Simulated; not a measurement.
Reaction (germylene loss): `C[SiH](C)[GeH3]` → `C[SiH2]C` + `[GeH2]`

Isolated molecules relaxed with PBE0-D4/def2-TZVP; ΔE leaves out vibrations. CBS: MP2 limit from def2 TZ/QZ plus the TZ coupled-cluster correction, frozen cores. DFT in def2-TZVPP. For Ge outer-core shells are correlated without core-valence functions, which leaves a few kJ/mol of doubt a bond. Scalar relativity is left out up to krypton.

`C[SiH](C)[GeH3]`:

Cartesian coordinates in Å:
```
C -1.078 1.532 -0.047
Si -0.384 -0.175 -0.392
C -0.812 -1.369 0.990
Ge 1.981 -0.052 -0.656
H -0.846 2.224 -0.860
H -2.165 1.491 0.062
H -0.661 1.943 0.876
H -0.954 -0.686 -1.673
H -1.896 -1.444 1.112
H -0.424 -2.368 0.782
H -0.388 -1.033 1.940
H 2.596 -1.435 -0.947
H 2.651 0.486 0.624
H 2.379 0.887 -1.811
```

`C[SiH2]C`:

Z-matrix (Å, degrees):
```
C
Si 1 1.872
H 1 1.093 2 110.9
H 1 1.092 2 111.0 3 120.0
H 1 1.093 2 110.9 3 -120.0
C 2 1.872 1 111.5 3 60.0
H 2 1.491 1 109.5 3 -178.7
H 2 1.491 1 109.5 3 -61.3
H 6 1.092 2 111.0 1 -180.0
H 6 1.093 2 110.9 1 -60.0
H 6 1.093 2 110.9 1 60.0
```

`[GeH2]`:

Z-matrix (Å, degrees):
```
Ge
H 1 1.595
H 1 1.594 2 90.6
```

(1) Is it downhill or uphill in electronic energy at CCSD(T)/CBS, and by how much? (An estimate is asked.)

(2) What do these levels give: PBE-D4, PBE0-D4, HF/def2-TZVPP, SCS-MP2/def2-TZVPP, HF/def2-QZVPP, MP2/def2-QZVPP? (Estimate.)

Largest T1 diagnostic among the species: 0.012.

## Answers

(1) The program gave: Uphill: ΔE = +186.8 kJ/mol.

(2) The calculation gave: PBE-D4 191.8, PBE0-D4 198.7, HF/def2-TZVPP 145.1, SCS-MP2/def2-TZVPP 185.0, HF/def2-QZVPP 143.5, MP2/def2-QZVPP 201.2 kJ/mol.

From PBE to PBE0 (25 % exact exchange), in def2-TZVPP and without D4, ΔE moves by +7.8 kJ/mol. The D4 term adds +14.9 kJ/mol with B3LYP and +8.4 kJ/mol with PBE0; it sums over pairs of atoms, weighted by their polarisabilities, and B3LYP, whose exchange is more repulsive, gets the larger term.

B3LYP here is the variant with VWN-RPA as its local correlation; programs differ in this.

Wall times of runs on species here (3 to 14 atoms): PBE-D4/def2-TZVPP single point (3 runs), 0.6 to 3.4 s each on 2 threads, plus one NVIDIA H100 GPU for one of the runs; CCSD(T)/def2-QZVPP single point, 6.5 s on 2 threads; PBE0-D4/def2-TZVP relaxation (3 runs), 2.7 to 17 s each on 2 threads, plus one NVIDIA H100 GPU for one of the runs; PBE0-D4/def2-TZVP vibrational analysis (2 runs), 3 to 87 s each on 2 threads. The processor was AMD EPYC 7R13 (where recorded). Some hosts and some GPUs were shared, so the times are rough. The program was a development build.
